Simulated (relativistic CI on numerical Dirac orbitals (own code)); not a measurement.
# One change at a time: Rn26+

Base calculation: Dirac-Coulomb-Breit CI, KLI orbitals optimised for each configuration, model QED (radiative potential, 1s self-energy scaled to tabulated hydrogen-like ionisation energies), unscaled Slater integrals.

CI space (outside the closed core [Ar] 3d10 4s2): 4p6 4d10 4f14, 4p6 4d10 4f13 5s, 4p6 4d10 4f12 5s2, 4p6 4d10 4f13 5p, 4p6 4d10 4f12 5s 5p, 4p6 4d10 4f12 5p2, 4p6 4d10 4f12 5s 5d, 4p6 4d10 4f13 5d, 4p6 4d10 4f12 5p 5d, 4p6 4d9 4f13 5s2, 4p6 4d9 4f14 5s, 4p6 4d10 4f13 5f, 4p6 4d10 4f13 6s, 4p6 4d9 4f13 5s 5p, 4p6 4d10 4f12 5d2, 4p6 4d10 4f13 6p, 4p6 4d9 4f14 5p, 4p6 4d9 4f13 5p2, 4p6 4d10 4f13 5g, 4p6 4d9 4f13 5s 5d, 4p6 4d10 4f13 6d, 4p6 4d9 4f13 5p 5d, 4p6 4d10 4f13 6f, 4p5 4d10 4f13 5s2, 4p6 4d10 4f13 7s, 4p6 4d8 4f14 5s2, 4p6 4d9 4f14 5d, 4p6 4d10 4f13 7p, 4p5 4d10 4f13 5s 5p, 4p6 4d8 4f14 5s 5p, 4p6 4d9 4f13 5d2, 4p5 4d10 4f14 5s, 4p6 4d9 4f14 5f, 4p5 4d10 4f13 5p2, 4p6 4d8 4f14 5p2, 4p5 4d10 4f13 5s 5d. Levels of other configurations are missing.

Variants: (1) QED terms removed; (2) non-relativistic limit. Shifts of the energy above 4p6 4d10 4f14 1S_0, in cm⁻¹, for the lowest level and the first level of each name with at least 55 % of one term (blank where a level changes its place among those of its configuration and J or its character, or is not in the variant):

```tsv
Level	Base	Δ(1)	Δ(2)
4p6 4d10 4f14 1S_0	0	0	0
4p6 4d10 4f13 5s 3F°_4	685885	-5319	+682776
4p6 4d10 4f13 5s 3F°_2	743849	-5539	+624812
4p6 4d10 4f13 5p 3D_3	1142060	-899	+598315
4p6 4d10 4f13 5p 3G_3	1201405	-1114	+549552
4p6 4d10 4f12 5s2 3H_6	1426031	-10897	+1375520
4p6 4d10 4f12 5s2 3F_4	1437218	-10887	
4p6 4d10 4f12 5s2 3H_5	1480794	-11104	+1320757
4p6 4d10 4f12 5s2 3F_3	1496405	-11103	+1320082
4p6 4d10 4f13 5p 3G_5	1516221	-1124	+234736
4p6 4d10 4f12 5s2 3P_0	1530378	-10934	+1343543
4p6 4d10 4f13 5p 3F_4	1539140	-1122	
4p6 4d10 4f12 5s2 1I_6	1544659	-11092	+1327288
4p6 4d10 4f12 5s2 3H_4	1545363	-11318	
4p6 4d10 4f12 5s2 3P_1	1554462	-11100	+1319460
4p6 4d10 4f13 5p 3D_1	1563285	-1351	+177091
4p6 4d10 4f12 5s2 1S_0	1669517	-11264	+1296511
```

At this charge transitions that keep the count of f electrons are usually good to a few per cent. Terms inside the open d or f shell come out 10 to 20 % too wide with unscaled integrals. Levels that differ in their count of f electrons can be misplaced by several ten thousand cm⁻¹, since the correlation energy of f electrons is missing or only estimated; rates across such gaps can be off by orders of magnitude.

Ionisation energy from one configuration of each of the two ions, the ground ones as tabulated or assumed: base 899.117 eV. The NIST ASD value (theoretical) is 850 ± 40 eV. The gap of more than 2 % comes from missing correlation, or from a tabulated value that is itself an estimate.

LS names give the leading component of a level, which can be under half, so a name can repeat, a term be missing and a line seem to break the LS rules.

Time and hardware: 3 timed runs behind this took 3.9 to 6.7 s of wall time each, on one thread (processor not recorded).
